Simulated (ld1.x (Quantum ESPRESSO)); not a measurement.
**Logarithmic derivatives: Ti (Z = 22), TM semilocal**

* Element: Ti
* Generator: ld1.x (Quantum ESPRESSO) 7.5
* Type: norm-conserving Troullier–Martins (semilocal form)
* Functional: PBE
* Relativity: scalar-relativistic
* Frozen core: [Ar]
* Valence charge: 4
* Reference configuration: 3d2 4s2 4p0
* Partial waves: 4s (bound): rc 3.15 bohr; 4p (bound, empty): rc 2.95 bohr; 3d (bound): rc 1.65 bohr
* Local potential: the d channel
* Core correction: a·sin(br)/r model core, default radius (core density twice the valence density)

The phase is arctan(r·u′/u) with u = r·R(r), unwrapped; energies in Ry, scanned from -2 to 5 Ry. A pole is an energy at which the radial function vanishes at the test radius. The pseudo phase is shifted by a multiple of π to meet the all-electron one at the reference energy, and phase errors are pseudo minus all-electron; the curves can meet again beyond the range given. Levels narrower than the energy grid can be missing from the lists of poles.

**Question.** For each channel, where are the poles, and over which energies does the pseudopotential scatter like the atom?

**Answer.**

| channel | radius (bohr) | reference energy (Ry) | poles, all-electron | poles, pseudo | unbroken range about the reference energy with phases within 0.05 rad | phase error 1 Ry above the reference energy (rad) |
| --- | --- | --- | --- | --- | --- | --- |
| s | 3.41 | -0.33 | 0.63 | 0.57, 3.56 | below 1.2 | -0.015 |
| p | 3.41 | -0.11 | 1.28 | 1.18, 4.62 | below 1.7 | -0.016 |
| d | 3.41 | -0.31 | -0.22, 2.44 | -0.22, 2.54 | below 0.8 | +0.030 |

Phases in the d channel:

```csv
E (Ry),all-electron,pseudo
-2.00,1.363,1.363
-1.76,1.349,1.349
-1.52,1.332,1.332
-1.28,1.308,1.309
-1.04,1.275,1.276
-0.80,1.219,1.220
-0.56,1.075,1.075
-0.32,-0.983,-0.983
-0.08,-1.761,-1.760
0.16,-1.912,-1.909
0.40,-2.072,-2.065
0.64,-2.370,-2.346
0.88,-3.070,-2.999
1.12,-3.924,-3.862
1.36,-4.313,-4.280
1.60,-4.486,-4.464
1.84,-4.582,-4.565
2.08,-4.645,-4.630
2.32,-4.693,-4.677
2.56,-4.732,-4.715
2.80,-4.768,-4.749
3.04,-4.806,-4.782
3.28,-4.848,-4.816
3.52,-4.901,-4.856
3.76,-4.981,-4.906
4.00,-5.123,-4.980
4.24,-5.465,-5.106
4.48,-6.419,-5.381
4.72,-7.229,-6.133
4.96,-7.505,-7.062
```

The calculation behind this needed 1.2 s (wall time) on one thread (processor not recorded).
